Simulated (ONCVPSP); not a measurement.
# Pseudopotential generation for Np (Z = 93): ONCV, LDA (Perdew-Zunger), scalar-relativistic.

```
Element                 : neptunium
Generator               : ONCVPSP 4.0.1
Type                    : optimised norm-conserving Vanderbilt (ONCV)
Functional              : LDA (Perdew-Zunger)
Relativity              : scalar-relativistic
Frozen core             : [Xe] 4f14 5d10
Valence charge          : 15
Reference configuration : 5f4 6s2 6p6 6d1 7s1.75 7p0.25
Partial waves           : 6s+7s: rc 2.45 bohr, ncon 4, nbas 8, qcut 4.5 1/bohr, 2 projectors; 6p+7p: rc 3.15 bohr, ncon 4, nbas 7, qcut 3.7 1/bohr, 2 projectors; 6d: rc 3.00 bohr, ncon 3, nbas 7, qcut 3 1/bohr, 2 projectors, debl 2.7 Ha; 5f: rc 1.95 bohr, ncon 4, nbas 8, qcut 7.3 1/bohr, local
Local potential         : the f channel
Core correction         : none
```

Poles of the logarithmic derivatives, all-electron (AE) and pseudo (PS). s: poles at -1.7, 2.7 (AE) and -1.7, 2.7, 4.8 (PS) Ha. p: poles at -0.8, 1.6 (AE) and -0.8, 1.6, 2.9 (PS) Ha. d: poles at 0.4, 3.3 (AE) and 0.4, 3.3 (PS) Ha. f: poles at 0.2 (AE) and 0.3 (PS) Ha. Test radii: s 2.49, p 3.20, d 3.04, f 1.97 bohr.

* Cutoffs needed: 26 Ha and 64 Ha (the cutoffs (Ha) at which the residual kinetic energy of the hardest occupied pseudo-wave falls to 1 and 0.1 mHa per electron)
* Ghost test: no bound ghost flagged; GHOST(+) flagged for d at 62.2 eV
* Largest excitation error: -13 meV (all-electron minus pseudo) for 5f4 6s2 6p6 6d1 7s0 7p0, out of 4 test configurations

Time and hardware: the ONCVPSP run behind this took 11 s of wall time on one thread (processor not recorded).
